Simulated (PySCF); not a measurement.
Caution: the highest occupied level lies above zero: the isolated polyanion is unbound against loss of an electron, or held by its Coulomb barrier alone, so the level follows the basis.

B3LYP has the VWN-RPA correlation part, as in Gaussian. Delta-SCF ions had no search for a lower state. 

Cartesian coordinates (Å):
```xyz
22

B      0.4386     1.0717     1.5234
B     -1.4698     0.4100    -1.1546
B     -0.3811    -0.9585    -1.3507
B     -0.4070    -0.3729     1.5419
B      1.3082    -0.3726     1.0190
B      1.1945     1.1200     0.0311
B      0.1414     0.7544    -1.4474
B     -1.4602    -0.7375     0.0643
B      0.1403    -1.4965     0.2700
B      1.2345    -0.4765    -0.7623
B     -0.7865     1.1270     0.2820
H      0.5947     1.8403     2.4488
H     -2.4288     0.7916    -1.7921
H     -0.5032    -1.7527    -2.2639
H     -0.9270    -0.7908     2.5597
H      2.2735    -0.7895     1.6305
H      2.0296     1.9656    -0.2303
H      0.4839     1.4283    -2.4010
H     -2.4747    -1.3259     0.3891
H      0.2496    -2.6871     0.4863
H      2.2173    -0.8531    -1.3695
H     -1.4678     2.1048     0.5260
```
Charge -2, spin multiplicity 1.

Q: What total energy, HOMO and vertical detachment energy (Delta-SCF) does B3LYP-D3(BJ)/def2-SVPD // PBE0-D3(BJ)/def2-SVPD run with PySCF give?

A: 
```yaml
total_energy: -279.9979 Ha
HOMO: 2.20 eV
vertical detachment energy (Delta-SCF): -0.53 eV
```
